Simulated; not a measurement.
Species: the meitnerium ion Mt10+. Configuration: [Rn] 5f13.

Method: scalar-relativistic Kohn-Sham, LDA (Slater exchange, Perdew-Wang correlation), spin-polarised, spherical densities, finite nucleus; open shells are filled with parallel spins first (spin-orbit coupling, left out, can overturn this in heavy ions); Fermi nuclear charge, rms radius 6.02 fm (estimated from 0.836 A^(1/3) + 0.57 fm); computed with a radial shooting solver on a logarithmic mesh with Libxc functionals.

Energy parts (eV):
part                       energy
total                 -1184876.96
kinetic                1532027.71
electron-nucleus      -3110637.66
Hartree                 410645.05
exchange-correlation    -16912.07

Orbitals (lengths in bohr, moments of r in powers of bohr; r(90%) holds 90 % of the orbital's charge):
orbital,occ.,eigenvalue (eV),<r>,r(90%)
1s down,1,-178498.8,0.01034,0.0196
1s up,1,-178498.8,0.01034,0.0196
2s up,1,-35974.88,0.04338,0.0685
2s down,1,-35974.87,0.04338,0.0685
2p up,3,-27606.22,0.04307,0.0709
2p down,3,-27606.20,0.04307,0.0709
3s up,1,-9677.202,0.1129,0.167
3s down,1,-9676.961,0.1129,0.167
3p up,3,-7434.844,0.1217,0.182
3p down,3,-7434.582,0.1217,0.182
3d up,5,-5989.219,0.1120,0.173
3d down,5,-5988.999,0.1120,0.173
4s up,1,-2826.247,0.2411,0.345
4s down,1,-2826.067,0.2411,0.345
4p up,3,-2099.449,0.2684,0.387
4p down,3,-2099.283,0.2684,0.387
4d up,5,-1549.226,0.2771,0.408
4d down,5,-1549.041,0.2771,0.408
4f up,7,-1026.293,0.2639,0.402
4f down,7,-1026.041,0.2638,0.402
5s up,1,-823.6122,0.4778,0.672
5s down,1,-822.9643,0.4776,0.672
5p up,3,-582.4482,0.5494,0.778
5p down,3,-581.6810,0.5493,0.778
5d up,5,-384.0320,0.6213,0.895
5d down,5,-383.2278,0.6214,0.895
6s up,1,-259.0826,0.9697,1.36
6s down,1,-258.5195,0.9705,1.36
5f up,7,-200.7899,0.7485,1.13
5f down,6,-200.0286,0.7491,1.13
6p up,3,-191.6226,1.163,1.63
6p down,3,-191.2360,1.165,1.63

The highest occupied level is 6p down at -191.24 eV. For comparison, the ionisation energy in NIST's Atomic Spectra Database is 202 eV (theoretical). In exact Kohn-Sham theory the highest level is minus the ionisation energy, but local and semilocal functionals leave it too shallow, through self-interaction and a potential that decays too fast; potentials with the right tail come closer. The spin density at the nucleus is -9.37 e/bohr^3 (1s -0.01, 2s -3.31, 3s -13.51, 4s 9.32, 5s -32.62, 6s 30.76). The electron density at the nucleus is 3.06e+07 e/bohr^3 (large components only). Spin moment in Bohr magnetons: 1.

Timing: the run behind this needed 0.32 s (wall time) on one thread (processor not recorded).
